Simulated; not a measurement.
`C[Si](F)C#N`, charge 0, multiplicity 2.

Problem. Give a relaxed structure at PBE0-D4/def2-TZVP (the Gaussian-basis code of the program). (Estimate.)

Solution. Computed: 
```xyz
8

C     0.097    1.102   -0.412
Si   -0.831   -0.393    0.168
F    -1.385   -1.233   -1.072
C     0.299   -1.512    1.105
N     0.950   -2.172    1.793
H     0.895    0.796   -1.094
H    -0.567    1.796   -0.932
H     0.541    1.616    0.443
```

Wall-clock time of a run on this molecule: PBE0-D4/def2-TZVP vibrational analysis, 73 s. It ran on 4 threads of Intel Xeon at 2.8 GHz. Shared host; development build.
